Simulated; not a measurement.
Reaction (formal exchange of groups at the Si–Si bond): `C[Si@@H](O)[Si@H](O)Cl` + `FCCl` → `O[SiH](Cl)Cl` + `C[SiH](O)CF`

Calculated with an electronic-structure code (gas phase, PBE0-D4/def2-TZVP geometries, no zero-point term in ΔE). CBS: MP2 limit from def2 TZ/QZ plus the TZ coupled-cluster correction, frozen cores. This one scheme is used for every species. DFT in def2-TZVPP. B3LYP here is the variant with VWN-RPA as its local correlation; programs differ in this. One conformer a species, not always the lowest.

CCSD(T)/CBS gives -163.2 kJ/mol.

Problem. Another level gave -163.0 kJ/mol. Which?
A. PBE0-D4/def2-TZVPP
B. B3LYP/def2-TZVPP
C. PBE-D4/def2-TZVPP
D. B2PLYP/def2-TZVPP

Solution. D. B2PLYP -163.0, B3LYP -157.7, PBE0-D4 -149.6, PBE-D4 -140.9 kJ/mol.

Largest T1 diagnostic among the species: 0.011.

From PBE to PBE0 (25 % exact exchange), in def2-TZVPP and without D4, ΔE moves by −8.9 kJ/mol.

CCSD(T)/CBS has its own doubt, a few kJ/mol and more with outer-core shells, so smaller differences from it don't rank the levels.

Wall-clock times of runs on species here: PBE0-D4/def2-TZVP vibrational analysis (2 runs), 9.5 s to 2.9 min each. They ran on 4 threads of Arm Neoverse V2 or Intel Xeon Platinum 8259CL. Shared hosts; development build.
